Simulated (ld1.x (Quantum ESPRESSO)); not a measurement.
tellurium: RRKJ pseudisation with BP86, fully relativistic reference atom.

The input file (ld1.x (Quantum ESPRESSO) 7.5):

```
&input
   title='Te', zed=52., rel=2, dft='BP', iswitch=3,
   config='[Kr] 4d10 5s2 5p4', rel_dist='average',
   nld=5, rlderiv=1.70, eminld=-5.0, emaxld=5.0, deld=0.02
 /
 &inputp
   pseudotype=2, tm=.false., rho0=0.01, lloc=2,
   nlcc=.true., new_core_ps=.true., rcore=0.65,
   file_pseudopw='Te.UPF', file_wfcaegen='ae.wfc', file_wfcncgen='nc.wfc', file_beta='beta', file_chi='chi'
 /
3
5S  1  0   2.00   0.00  1.45  1.45  0.0
5P  2  1   4.00   0.00  1.55  1.55  0.0
4D  3  2  10.00   0.00  1.40  1.40  0.0
 &test
   configts(1)='4d10 5s2 5p4'
 /
```

Command:

```bash
ld1.x < Te.in > Te.out
```

Resulting log (shortened: banner, matrices, multipoles, cross overlaps and the repeated all-electron block are left out):

```
[... start of the log left out ...]
     s(5P/5P) =  1.000000  <r> =   2.5789  <r2> =    7.7039  r(max) =   2.1144
     s(5P/5P) =  1.000000  <r> =   2.7088  <r2> =    8.5102  r(max) =   2.1952

     ------------------------ End of All-electron run ------------------------

     --------------------- Generating NC pseudopotential ---------------------

      Generating local pot.: lloc=2, j= 1.50, matching radius rcloc =   1.4000

      Generating local pot.: lloc=2, j= 2.50, matching radius rcloc =   1.4000

      Computing core charge for nlcc:

       r > 0.65 : true rho core
      Core charge pseudized with two Bessel functions
      Integrated core pseudo-charge :  12.47

     Fully relativistic calculation: |psi|^2

     Wfc 5S LC norm =  0.99989976 SC norm =  0.00009343 missing  0.00000681

     Wfc 5P LC norm =  0.99993546 SC norm =  0.00006369 missing  0.00000084

     Wfc 5P LC norm =  0.99994164 SC norm =  0.00004855 missing  0.00000981
     Message from routine compute phi:
     negative determinant

      ld=   0.862206 f2ae -2.377927 faenor  0.169504
           0        1246        1245   99.360662061076837

 %%%%%%%%%%%%%%%%%%%%%%%%%%%%%%%%%%%%%%%%%%%%%%%%%%%%%%%%%%%%%%%%%%%%%%%%%%%%%%
     Error in routine compute_chi (1):
     n is too large
 %%%%%%%%%%%%%%%%%%%%%%%%%%%%%%%%%%%%%%%%%%%%%%%%%%%%%%%%%%%%%%%%%%%%%%%%%%%%%%

     stopping ...
```

The run stopped because the Bessel-function wave could not be built (negative determinant in compute_phi), and the routine for χ then failed on it.

The run took about 0.12 s on one core of a shared server CPU.
